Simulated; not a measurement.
Reaction (formal exchange of groups at the Al–Te bond): `CB[Te][AlH2]` + `CCCl` → `[AlH2][CH2]Cl` + `CB[Te]C`

Isolated molecules relaxed with PBE0-D4/def2-TZVP; ΔE leaves out vibrations. CCSD(T)/CBS is the MP2 limit (def2-TZVPP, def2-QZVPP) plus CCSD(T) − MP2 in def2-TZVPP, frozen cores. Functionals use def2-TZVPP. B3LYP here is the variant with VWN-RPA as its local correlation; programs differ in this. def2 core potentials past Kr. For Te outer-core shells are correlated without core-valence functions, which leaves a few kJ/mol of doubt a bond. Each species was taken in one conformer, which may not be the lowest.

CCSD(T)/CBS gives +118.4 kJ/mol.

Another level gave +121.4 kJ/mol. Which?
A. HF/def2-TZVPP
B. SCS-MP2/def2-TZVPP
C. B3LYP/def2-TZVPP
D. PBE0/def2-TZVPP

B. SCS-MP2/def2-TZVPP 121.4, HF/def2-TZVPP 137.0, PBE0 125.9, B3LYP 116.9 kJ/mol.

Largest T1 diagnostic among the species: 0.013.

From PBE to PBE0 (25 % exact exchange), in def2-TZVPP and without D4, ΔE moves by +7.9 kJ/mol. In def2-TZVPP, CCSD(T) changes the Hartree–Fock value by −17.3 kJ/mol (the triples alone add −1.9 kJ/mol) and MP2 changes it by −13.0 kJ/mol.

CCSD(T)/CBS has its own doubt, a few kJ/mol and more with outer-core shells, so smaller differences from it don't rank the levels.

Wall times of runs on species here (7 to 11 atoms): PBE0-D4/def2-TZVPP single point (4 runs), 2 to 3.3 s each; CCSD(T)/def2-TZVPP single point (4 runs), 24 s to 3 min each. They ran on 2 to 4 threads of Arm Neoverse V1 (where recorded). Some hosts were shared with other jobs. The program was a development build.
